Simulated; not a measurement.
Consider the redistribution: `C[SiH2][BH][ZnH]` + `C[NH][ZnH]` → `C[SiH2][NH][ZnH]` + `C[BH][ZnH]`.

Gas-phase electronic energies from the program, PBE0-D4/def2-TZVP geometries. CBS: MP2 limit from def2 TZ/QZ plus the TZ coupled-cluster correction, frozen cores. DFT in def2-TZVPP. B3LYP here is the variant with VWN-RPA as its local correlation; programs differ in this. Scalar relativity is left out up to krypton. One conformer a species, not always the lowest.

| level | ΔE (kcal/mol) | difference from CCSD(T)/CBS |
| --- | --- | --- |
| PBE-D4 | -37.1 | 4.2 |
| r2SCAN-D4 | -40.9 | 0.4 |
| B3LYP-D4 | -40.3 | 1.0 |
| ωB97X-V | -39.9 | 1.4 |
| ωB97M-V | -42.0 | -0.7 |
| B2PLYP | -41.2 | 0.1 |
| PBE | -36.8 | 4.5 |
| PBE0 | -38.5 | 2.8 |
| B3LYP | -39.7 | 1.6 |
| HF/def2-TZVPP | -42.2 | -0.9 |
| MP2/def2-TZVPP | -43.5 | -2.2 |
| SCS-MP2/def2-TZVPP | -42.4 | -1.1 |
| CCSD/def2-TZVPP | -40.9 | 0.4 |
| MP2/def2-QZVPP | -43.9 | -2.6 |
| SCS-MP2/def2-QZVPP | -42.8 | -1.5 |
| MP2/CBS(def2) | -44.0 | -2.7 |
| CCSD(T)/CBS | -41.3 | 0 |

Largest T1 diagnostic among the species: 0.015.

From PBE to PBE0 (25 % exact exchange), in def2-TZVPP and without D4, ΔE moves by −1.7 kcal/mol.

Wall-clock times of runs on species here (8 to 11 atoms): PBE-D4/def2-TZVPP single point (4 runs), 1.4 to 3.2 s each; PBE0-D4/def2-TZVP vibrational analysis (3 runs), 59 s to 2.6 min each. They ran on 2 to 4 threads of various Arm Neoverse and Intel Xeon processors. The hosts were shared with other jobs. The program was a development build.
